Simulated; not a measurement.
C3H3FZn, SMILES `F[C]1=C[CH2][Zn]1` at its PBE0-D4/def2-TZVP geometry, where that method's forces vanish. The species carries charge 0 and has multiplicity 1.

```xyz
8

F    -2.4204   -0.8868    0.0614
C    -1.2944   -0.2917   -0.3196
C    -0.1744   -0.2830    0.4277
C     1.0424    0.4225   -0.1049
Zn   -0.2526    0.7578   -1.6355
H    -0.1501   -0.7786    1.4012
H     1.3570    1.2879    0.4775
H     1.8924   -0.2281   -0.3076
```

Task: What forces (eV/Å) does PBE-D4/def2-TZVPP give on these atoms in the Gaussian-basis code of the program? (An estimate is asked.)

Result: The calculation gave: 
```
F1  -0.567 -0.263  0.122
C2  -0.167  0.074 -0.258
C3   0.455  0.114  0.090
C4   0.025 -0.061  0.136
Zn5 -0.003  0.154 -0.299
H6   0.005 -0.096  0.189
H7   0.071  0.194  0.090
H8   0.181 -0.116 -0.070
```

Wall times of runs on this molecule (8 atoms): PBE-D4/def2-TZVPP single point, 1.4 s; PBE0-D4/def2-TZVP vibrational analysis, 61 s. They ran on 4 threads of Intel Xeon 6975P-C. The hosts were shared, and the program was a development build.
